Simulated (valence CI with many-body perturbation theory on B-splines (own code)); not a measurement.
# Th⁷⁵⁺: calculated level list

Level of theory: relativistic CI+MBPT: five valence electrons over a frozen Dirac-Fock core [Ne], radial functions for each j: 11 s, 11 p, 10 d, 8 f, 5 g, 2 h, with the one-electron correlation potential Σ1, the two-electron term Σ2, the three-electron term Σ3, Breit, model QED; selected CI, second order for the rest, scaled by the run's own slope (own B-spline code, finite nucleus).

No measured spectrum was set against this ion. As an estimate, large intervals hold to a few tenths of a per cent, small ones and those within an open d or f shell to about a per cent. Among the levels kept, up to 3300 cm⁻¹ of a level comes from second order outside the variational space, and about a tenth of that is noise between levels of different J, which matters for small intervals.

Levels 46 to 90 of 174, with energies above the lowest level, (3s^2 3p1/2^2 3p3/2) J=3/2. "Leading %" is the weight of the configuration and term that name the level; weights of strongly mixed levels are sums over their largest components and can fall short. In the jj column 3d3/2^4 stands for four electrons in 3d with j = 3/2. Lifetimes count E1, E2, E3, M1 and M2 decay at the calculated energies, and are blank where another channel may lead or the interval is too uncertain; long ones can be off by a factor of two.

```csv
No.,Configuration,Term,J,E (eV),Leading %,Second component,Lifetime,Leading jj
46,3s2 3p 3d2,4P°,1/2,1735.5,47,27 % 3s2 3p 3d2 4D°,925 fs,3s^2 3p1/2 3d3/2 3d5/2 (96 %)
47,3s2 3p 3d2,2H°,9/2,1735.7,55,31 % 3s2 3p 3d2 2G°,1.22 ps,3s^2 3p1/2 3d3/2 3d5/2 (99 %)
48,3s 3p2 3d2,4F,3/2,1749.2,43,24 % 3s 3p2 3d2 6G,7.54 ps,3s 3p1/2^2 3d3/2^2 (99 %)
49,3s 3p2 3d2,4F,5/2,1762.6,22,10 % 3s 3p2 3d2 2F,7.03 ps,3s 3p1/2^2 3d3/2^2 (99 %)
50,3s2 3p 3d2,4F°,5/2,1783.6,14,14 % 3s2 3p 3d2 4D°,34.4 fs,3s^2 3p1/2 3d3/2 3d5/2 (75 %)
51,3s2 3p 3d2,2F°,7/2,1786.9,41,24 % 3s2 3p 3d2 2G°,41.3 fs,3s^2 3p1/2 3d3/2 3d5/2 (84 %)
52,3s 3p2 3d2,4P,1/2,1790.3,43,18 % 3s 3p2 3d2 6D,6.62 ps,3s 3p1/2^2 3d3/2^2 (98 %)
53,3s2 3p 3d2,2P°,3/2,1795.5,22,18 % 3s2 3p 3d2 4D°,33.9 fs,3s^2 3p1/2 3d3/2 3d5/2 (80 %)
54,3s2 3p3,2P°,3/2,1855.8,50,28 % 3s2 3p3 2D°,27.3 ps,3s^2 3p3/2^3 (99 %)
55,3s2 3p 3d2,4D°,7/2,1943.8,39,28 % 3s2 3p 3d2 2F°,551 fs,3s^2 3p1/2 3d5/2^2 (97 %)
56,3s2 3p 3d2,2G°,9/2,1947.7,35,26 % 3s2 3p 3d2 4G°,698 fs,3s^2 3p1/2 3d5/2^2 (99 %)
57,3s2 3p 3d2,2P°,3/2,1957.5,29,23 % 3s2 3p 3d2 2D°,514 fs,3s^2 3p1/2 3d5/2^2 (98 %)
58,3s2 3p 3d2,2F°,5/2,1959.7,38,27 % 3s2 3p 3d2 2D°,582 fs,3s^2 3p1/2 3d5/2^2 (99 %)
59,3s 3p2 3d2,4F,7/2,1963.7,29,14 % 3s 3p2 3d2 6G,1.30 ps,3s 3p1/2^2 3d3/2 3d5/2 (99 %)
60,3s 3p2 3d2,4F,5/2,1968.3,23,14 % 3s 3p2 3d2 6G,1.22 ps,3s 3p1/2^2 3d3/2 3d5/2 (99 %)
61,3s 3p2 3d2,4P,3/2,1977.7,29,23 % 3s 3p2 3d2 6D,1.14 ps,3s 3p1/2^2 3d3/2 3d5/2 (99 %)
62,3s 3p2 3d2,2G,9/2,1986.5,30,14 % 3s 3p2 3d2 4F,1.12 ps,3s 3p1/2^2 3d3/2 3d5/2 (99 %)
63,3s 3p2 3d2,2F,5/2,1989.4,25,12 % 3s 3p2 3d2 4G,1.15 ps,3s 3p1/2^2 3d3/2 3d5/2 (99 %)
64,3s2 3p 3d2,2P°,1/2,1992.7,70,20 % 3s2 3p 3d2 4D°,489 fs,3s^2 3p1/2 3d5/2^2 (98 %)
65,3s 3p2 3d2,2G,7/2,1997.3,34,23 % 3s 3p2 3d2 4H,1.13 ps,3s 3p1/2^2 3d3/2 3d5/2 (99 %)
66,3s 3p2 3d2,2P,3/2,1999.8,22,8 % 3s 3p2 3d2 4P,1.13 ps,3s 3p1/2^2 3d3/2 3d5/2 (98 %)
67,3s 3p2 3d2,2P,1/2,2007.4,34,21 % 3s 3p2 3d2 4D,1.06 ps,3s 3p1/2^2 3d3/2 3d5/2 (98 %)
68,3s 3p4,4P,3/2,2069.7,68,16 % 3s 3p4 2D,173 fs,3s 3p1/2 3p3/2^3 (85 %)
69,3s 3p4,2D,5/2,2095.4,60,27 % 3s 3p4 4P,163 fs,3s 3p1/2 3p3/2^3 (87 %)
70,3s 3p4,2P,1/2,2118.6,42,24 % 3s 3p4 4P,103 fs,3s 3p1/2 3p3/2^3 (66 %)
71,3s 3p4,2P,3/2,2121.9,34,23 % 3s 3p4 2D,72.1 fs,3s 3p1/2 3p3/2^3 (72 %)
72,3s2 3p2 3d,2F,7/2,2164.1,42,28 % 3s2 3p2 3d 2G,96.1 fs,3s^2 3p3/2^2 3d3/2 (99 %)
73,3s2 3p2 3d,2D,5/2,2168.9,25,23 % 3s2 3p2 3d 4D,58.2 fs,3s^2 3p3/2^2 3d3/2 (88 %)
74,3s2 3p2 3d,4D,3/2,2178.0,22,19 % 3s2 3p2 3d 4P,41.5 fs,3s^2 3p3/2^2 3d3/2 (74 %)
75,3s2 3p2 3d,4P,1/2,2181.3,36,22 % 3s 3p4 2P,31.7 fs,3s^2 3p3/2^2 3d3/2 (66 %)
76,3s 3p2 3d2,4F,9/2,2183.8,33,13 % 3s 3p2 3d2 6D,700 fs,3s 3p1/2^2 3d5/2^2 (98 %)
77,3s2 3p2 3d,2D,3/2,2196.3,56,12 % 3s2 3p2 3d 4F,48.6 fs,3s^2 3p3/2^2 3d3/2 (84 %)
78,3s 3p2 3d2,4P,5/2,2202.2,22,16 % 3s 3p2 3d2 2D,611 fs,3s 3p1/2^2 3d5/2^2 (99 %)
79,3s 3p2 3d2,2F,7/2,2210.0,26,10 % 3s 3p2 3d2 2G,670 fs,3s 3p1/2^2 3d5/2^2 (99 %)
80,3s 3p2 3d2,2D,3/2,2217.8,26,16 % 3s 3p2 3d2 4F,594 fs,3s 3p1/2^2 3d5/2^2 (98 %)
81,3s 3p2 3d2,4P,1/2,2242.0,42,21 % 3s 3p2 3d2 2S,527 fs,3s 3p1/2^2 3d5/2^2 (98 %)
82,3s 3p3 3d,6D°,3/2,2327.6,29,20 % 3s 3p3 3d 4D°,350 fs,3s 3p1/2 3p3/2^2 3d3/2 (86 %)
83,3s2 3p2 3d,2F,7/2,2331.8,50,39 % 3s2 3p2 3d 4D,37.4 ps,3s^2 3p3/2^2 3d5/2 (99 %)
84,3s2 3p2 3d,4F,9/2,2333.7,64,35 % 3s2 3p2 3d 2G,51.6 ps,3s^2 3p3/2^2 3d5/2 (99 %)
85,3s 3p3 3d,6D°,1/2,2338.3,47,20 % 3s 3p3 3d 4D°,257 fs,3s 3p1/2 3p3/2^2 3d3/2 (98 %)
86,3s 3p3 3d,4F°,5/2,2341.8,36,26 % 3s 3p3 3d 6D°,311 fs,3s 3p1/2 3p3/2^2 3d3/2 (96 %)
87,3s2 3p2 3d,2P,1/2,2347.6,62,23 % 3s2 3p2 3d 2S,2.42 ps,3s^2 3p3/2^2 3d5/2 (98 %)
88,3s 3p3 3d,4G°,7/2,2356.8,36,20 % 3s 3p3 3d 4F°,210 fs,3s 3p1/2 3p3/2^2 3d3/2 (98 %)
89,3p5,2P°,3/2,2370.9,47,8 % 3s 3p3 3d 6D°,93.8 fs,3p1/2^2 3p3/2^3 (47 %)
90,3s2 3p2 3d,2D,5/2,2372.4,73,18 % 3s2 3p2 3d 4D,48.9 ps,3s^2 3p3/2^2 3d5/2 (99 %)
```

Timing: the run behind this took 2.8 min (wall time) on one thread of Arm Neoverse V1. The host was shared with other jobs.
